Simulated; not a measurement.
# Which is lower?

The two ends of one reaction step of CH₁₃FSi₄, closed shell (PBE0-D4/def2-TZVP).

A:

| atom | x (Å) | y (Å) | z (Å) |
| --- | --- | --- | --- |
| Si1 | -0.2699 | 0.1453 | -0.2012 |
| Si2 | 2.0476 | 0.4209 | -0.0293 |
| Si3 | -1.0911 | 2.1802 | -1.0142 |
| Si4 | -1.0831 | -0.1466 | 1.9733 |
| C5 | -0.7184 | -1.2906 | -1.3366 |
| H6 | 1.9220 | -2.2418 | 0.7488 |
| F7 | 1.4420 | -3.0339 | 0.6810 |
| H8 | 2.7112 | 0.5195 | -1.3571 |
| H9 | 2.3842 | 1.6240 | 0.7765 |
| H10 | 2.7009 | -0.7332 | 0.6771 |
| H11 | -2.5766 | 2.1434 | -1.1098 |
| H12 | -0.5430 | 2.4680 | -2.3689 |
| H13 | -0.7008 | 3.2883 | -0.1013 |
| H14 | -2.5585 | -0.3449 | 1.9527 |
| H15 | -0.4514 | -1.3249 | 2.6257 |
| H16 | -0.7794 | 1.0664 | 2.7806 |
| H17 | -1.8039 | -1.3850 | -1.4129 |
| H18 | -0.3176 | -1.1295 | -2.3396 |
| H19 | -0.3142 | -2.2258 | -0.9446 |

B:

Si1  (-0.598, -0.458, 0.331)
Si2  (3.235, 0.700, -0.781)
Si3  (-0.794, 1.828, -0.176)
Si4  (-2.064, -1.018, 2.078)
C5  (-0.908, -1.513, -1.176)
H6  (2.554, 1.651, 0.133)
F7  (0.910, -0.755, 0.843)
H8  (2.243, 0.116, -1.721)
H9  (4.259, 1.435, -1.569)
H10  (3.890, -0.379, -0.004)
H11  (-2.239, 2.122, -0.394)
H12  (-0.051, 2.195, -1.412)
H13  (-0.308, 2.666, 0.953)
H14  (-3.462, -0.770, 1.626)
H15  (-1.935, -2.454, 2.450)
H16  (-1.802, -0.183, 3.281)
H17  (-1.921, -1.343, -1.553)
H18  (-0.201, -1.267, -1.972)
H19  (-0.807, -2.575, -0.938)
(Å)

Basis: def2-TZVPP; cores frozen in the correlated methods. B3LYP uses VWN-RPA correlation.

Which structure is lower at CCSD(T), and by how much? (An estimate is asked for; the value comes from the calculation.)

The calculation gives: B, by 25.05 kcal/mol (electronic energy, against the other). By their contacts, A is a complex of CH₁₂Si₄ ([CH3][Si]([SiH3])([SiH3])[SiH3]) + HF and B is a complex of CH₉FSi₃ ([CH3][Si]([F])([SiH3])[SiH3]) + SiH₄.

All methods give the same order:

| method | E(B) − E(A) (kcal/mol) |
| --- | --- |
| SPW92 | -19.37 |
| PBE-D4 | -19.61 |
| BLYP-D4 | -25.75 |
| r2SCAN-D4 | -24.63 |
| B97M-V | -25.86 |
| PBE0-D4 | -20.91 |
| B3LYP-D4 | -26.53 |
| r2SCAN0-D4 | -24.66 |
| BHLYP-D4 | -28.68 |
| CAM-B3LYP-D4 | -28.88 |
| wB97X-V | -26.54 |
| wB97M-V | -26.87 |
| B2PLYP | -27.43 |
| PBE-QIDH | -23.25 |
| RPA on PBE | -26.42 |
| HF | -35.27 |
| MP2 | -24.66 |
| CCSD | -26.65 |
| CCSD(T) | -25.05 |

The T1 diagnostic stays at or below 0.013.

Labels in which every atom is bracketed show which atoms are joined, not bond orders.

For scale, one of the runs: CCSD(T)/def2-TZVPP, 412 basis functions, launched by `dft run in.yaml --threads 4 --pin off --events-out ev --progress --plain --max-ram 66560MiB --backend cuda --devices 0, --max-vram 37GiB`. Hardware: 4 CPU threads of an AMD EPYC 7R13 and a share of one NVIDIA H100, shared host. Wall time 21 s; peak host memory 1 GiB.
